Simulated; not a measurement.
Q: These are the eigenvalues of the occupied orbitals of an atom or ion with whole-number occupations (eV). Calculated with a radial shooting solver on a logarithmic mesh with Libxc functionals: Dirac Kohn-Sham, PBE, spin-unpolarised, spherical densities, finite nucleus; Fermi nuclear charge, rms radius of each element as measured or else 0.836 A^(1/3) + 0.57 fm.

orbital  eigenvalue
1s1/2     -138634.0
2s1/2     -26679.87
2p1/2     -25832.87
2p3/2     -20284.04
3s1/2     -6923.965
3p1/2     -6528.068
3p3/2     -5225.178
3d3/2     -4599.833
3d5/2     -4347.537
4s1/2     -1871.156
4p1/2     -1686.855
4p3/2     -1334.769
4d3/2     -1042.917
4d5/2     -980.0476
4f5/2     -595.5560
4f7/2     -578.2055
5s1/2     -463.9837
5p1/2     -388.1585
5p3/2     -297.6684
5d3/2     -186.2616
5d5/2     -172.7578
6s1/2     -101.7961
6p1/2      -78.3792
6p3/2      -62.6355
5f5/2      -50.7627
5f7/2      -48.7480

Which element is it, and in what charge state? The configuration may be excited. Open shells, if any, fill j = l - 1/2 first.

A: Z = 99, einsteinium, charge +4: Es4+ in [Rn] 5f9. The list shows which subshells hold electrons but not how many an open one holds; the 1s level, -5094.7 hartree, gives Z - s = 100.9 by -(Z - s)^2/2, which with screening and relativity narrows Z to a few neighbours, and the depths of the outer levels then fix element, charge and occupations together.

The calculation behind this needed 0.28 s on one thread (processor not recorded).
